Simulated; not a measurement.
`CC(C)BCl` + H₂Se → `ClB[SeH]` + propane at 600 K and 1 bar (ligand exchange at a B–C bond).

Program: an electronic-structure code. Geometries: PBE0-D4/def2-TZVP. ΔE: electronic, gas phase. CBS: MP2 limit from def2 TZ/QZ plus the TZ coupled-cluster correction, frozen cores. For Se outer-core shells are correlated without core-valence functions, which leaves a few kJ/mol of doubt a bond. Scalar relativity is left out up to krypton. Each species was taken in one conformer, which may not be the lowest.

```
   species  CCSD(T)/CBS energy (Eh)  H − E (kJ/mol)  S (J/(mol·K))
`CC(C)BCl`               -603.58867           344.6          442.2
      H₂Se              -2401.89790            57.0          244.8
`ClB[SeH]`              -2886.53463            93.8          342.6
     `CCC`               -118.98051           315.9          335.6
```

H − E and S are ideal-gas, rigid-rotor, harmonic terms from PBE0-D4/def2-TZVP, for one conformer and one mirror image of each species. 1 Eh = 2625.50 kJ/mol, R = 8.31446 J/(mol·K).

**Question.** By hand: ΔE, ΔH, ΔS and ΔG.

**Answer.** ΔE = (-2886.53463) + (-118.98051) − (-603.58867) − (-2401.89790) = -0.02857 Eh = -75.0 kJ/mol. Δ(H − E) = 93.8 + 315.9 − 344.6 − 57.0 = 8.1, so ΔH = -66.9 kJ/mol. ΔS = 342.6 + 335.6 − 442.2 − 244.8 = -8.8 J/(mol·K). ΔG = -66.9 − 600 × (-8.8)/1000 = -61.6 kJ/mol.

**Question.** By hand: the equilibrium constant, and the temperature at which ΔG would vanish if ΔH and ΔS stayed fixed.

**Answer.** log₁₀ K = −ΔG/(RT ln 10) = 5.4. ΔG = 0 at ΔH/ΔS = 7602 K, far beyond where these terms or the molecules hold.

The number of gas molecules stays the same, so ΔS is small and ΔH decides. A doubt of 5 kJ/mol in ΔE shifts log₁₀ K by 0.4 here. Other conformers and mirror images would add mixing entropy, several J/(mol·K) or more a flexible species. Modes under 60 cm⁻¹, often nearly free rotors, make the harmonic entropy too high. These are equilibria of isolated gas molecules and say nothing of rates. Largest T1 diagnostic: 0.012 (customary marks: 0.02 for closed shells, 0.045 for open ones).

Wall times of runs on species here (3 to 13 atoms): PBE0-D4/def2-TZVP relaxation (4 runs), 3.7 to 49 s each; PBE0-D4/def2-TZVP vibrational analysis (4 runs), 4.5 s to 3.2 min each. They ran on 2 to 4 threads of AMD EPYC 7R13 or Arm Neoverse V1 (where recorded). Some hosts were shared with other jobs. The program was a development build.
